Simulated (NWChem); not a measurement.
```json
[
 {"": "A", "SMILES": "CC(F)F", "formula": "C2H4F2", "geometry optimised at": "PBE0/def2-SVP"},
 {"": "B", "SMILES": "[CH3][GeH3]", "formula": "CH6Ge", "geometry optimised at": "PBE0/def2-SVP"},
 {"": "C", "SMILES": "c1ncncn1", "formula": "C3H3N3", "geometry optimised at": "PBE0/def2-SVP"},
 {"": "D", "SMILES": "N#P", "formula": "PN", "geometry optimised at": "PBE0/def2-SVP"}
]
```

Task: Rank by dipole moment, lowest first, as NWChem gives it at TPSS/def2-TZVPD.

Result: C (0.00 D), B (0.74 D), A (2.10 D), D (2.67 D)
